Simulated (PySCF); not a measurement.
Level of theory: PySCF 2.14.0 with B3LYP-D3(BJ)/def2-TZVP // B3LYP-D3(BJ)/def2-SVP. Isolated molecules, 0 K electronic values unless said otherwise. One relaxed conformer stands for a flexible species; it need not be the lowest. B3LYP has the VWN-RPA correlation part, as in Gaussian. Excitations are Tamm–Dancoff values on a coarser integration grid. The basis has no diffuse functions, so Rydberg states are missing or too high.

Reference species: [B(Cl)3(NH3)] (neutral, multiplicity 1).

```
Quantity                   Value
----------------------  --------
HOMO                    -7.77 eV
HOMO–LUMO gap            7.09 eV
S1–T1 gap (TDA)          0.03 eV
S1 oscillator strength     0.000
```

Changed species: [B(Cl)3(O(CH3)2)] (adduct with O(CH3)2; the reference has adduct with NH3).

What does the change do to the HOMO, HOMO–LUMO gap, S1–T1 gap (TDA) and S1 oscillator strength?

the HOMO stays essentially unchanged; the HOMO–LUMO gap increases by 1.01 eV, to 8.10 eV; the S1–T1 gap (TDA) rises by 0.02 eV, to 0.05 eV; the S1 oscillator strength hardly moves.
